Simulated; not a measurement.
Species: S I. Configuration: [Ne] 3s2 3p4. Calculated with a radial shooting solver on a logarithmic mesh with Libxc functionals: scalar-relativistic Kohn-Sham, MS2 meta-GGA, spin-polarised, spherical densities, finite nucleus; open shells are filled with parallel spins first; meta-GGA in the generalised Kohn-Sham scheme; Fermi nuclear charge, rms radius 3.2611 fm.

Normalised radial functions P(r) = r R(r), r in bohr:

| r | 2s down |
|---|---|
| 0.008407 | 0.2562 |
| 0.009555 | 0.2855 |
| 0.01077 | 0.3152 |
| 0.01224 | 0.3492 |
| 0.01381 | 0.3832 |
| 0.01569 | 0.4215 |
| 0.01769 | 0.4589 |
| 0.01995 | 0.4973 |
| 0.02267 | 0.5387 |
| 0.02556 | 0.5768 |
| 0.02905 | 0.6154 |
| 0.03276 | 0.6482 |
| 0.03723 | 0.6776 |
| 0.04198 | 0.6975 |
| 0.04733 | 0.7075 |
| 0.05379 | 0.7043 |
| 0.06065 | 0.6851 |
| 0.06893 | 0.6437 |
| 0.07772 | 0.5824 |
| 0.08833 | 0.4899 |
| 0.09959 | 0.3759 |
| 0.1123 | 0.2342 |
| 0.1276 | 0.0532 |
| 0.1439 | -0.1410 |
| 0.1635 | -0.3685 |
| 0.1844 | -0.5928 |
| 0.2096 | -0.8325 |
| 0.2363 | -1.0449 |
| 0.2664 | -1.2320 |
| 0.3028 | -1.3875 |
| 0.3414 | -1.4804 |
| 0.388 | -1.5144 |
| 0.4375 | -1.4823 |
| 0.4972 | -1.3833 |
| 0.5606 | -1.2390 |
| 0.6321 | -1.0593 |
| 0.7184 | -0.8485 |
| 0.81 | -0.6525 |
| 0.9206 | -0.4626 |
| 1.038 | -0.3141 |
| 1.18 | -0.1926 |
| 1.33 | -0.1119 |
| 1.5 | -0.0611 |
| 1.705 | -0.0297 |
| 1.922 | -0.0137 |
| 2.184 | -0.0053 |
| 2.463 | -0.0019 |
| 2.799 | -0.0005 |
| 3.156 | -0.0001 |
| 3.558 | 0.0000 |
| 4.044 | 0.0000 |
| 4.56 | 0.0000 |
| 5.183 | 0.0000 |
| 5.843 | 0.0000 |
| 6.641 | 0.0000 |
| 7.488 | 0.0000 |

2s down: eigenvalue -215.90 eV, 1 radial node at r = 0.132 bohr, <r> = 0.476 bohr, 90 % of the charge inside 0.744 bohr.

Cost: the calculation behind this took 0.1 s of wall time on one thread (processor not recorded).
